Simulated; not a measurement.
Species: U2+. Configuration: [Rn] 5f3 6d1 (not the ground configuration). Calculated with a radial shooting solver on a logarithmic mesh with Libxc functionals: Dirac Kohn-Sham, BLYP, spin-unpolarised, spherical densities, finite nucleus; open shells fill j = l - 1/2 first; Fermi nuclear charge, rms radius 5.8571 fm.

Spin-orbit splittings of the eigenvalues, e(l+1/2) - e(l-1/2), with zeta = 2 splitting/(2l+1) and mean radii in bohr:

2p: occ. 6; splitting (eV) 3828; zeta (eV) 2552; <r> j=l-1/2 0.04576; <r> j=l+1/2 0.05599
3p: occ. 6; splitting (eV) 881.8; zeta (eV) 587.9; <r> j=l-1/2 0.1382; <r> j=l+1/2 0.1566
3d: occ. 10; splitting (eV) 179.0; zeta (eV) 71.60; <r> j=l-1/2 0.1351; <r> j=l+1/2 0.1405
4p: occ. 6; splitting (eV) 229.9; zeta (eV) 153.3; <r> j=l-1/2 0.3183; <r> j=l+1/2 0.3549
4d: occ. 10; splitting (eV) 42.29; zeta (eV) 16.92; <r> j=l-1/2 0.3517; <r> j=l+1/2 0.3626
4f: occ. 14; splitting (eV) 11.02; zeta (eV) 3.147; <r> j=l-1/2 0.3521; <r> j=l+1/2 0.3575
5p: occ. 6; splitting (eV) 54.39; zeta (eV) 36.26; <r> j=l-1/2 0.6949; <r> j=l+1/2 0.7742
5d: occ. 10; splitting (eV) 8.059; zeta (eV) 3.224; <r> j=l-1/2 0.8685; <r> j=l+1/2 0.8968
5f: occ. 3; splitting (eV) 0.8393; zeta (eV) 0.2398; <r> j=l-1/2 1.449; <r> j=l+1/2 1.492
6p: occ. 6; splitting (eV) 8.911; zeta (eV) 5.941; <r> j=l-1/2 1.648; <r> j=l+1/2 1.881
6d: occ. 1; splitting (eV) 0.6569; zeta (eV) 0.2628; <r> j=l-1/2 2.730; <r> j=l+1/2 2.840

Timing: the calculation behind this needed 0.19 s of wall time on one thread (processor not recorded).
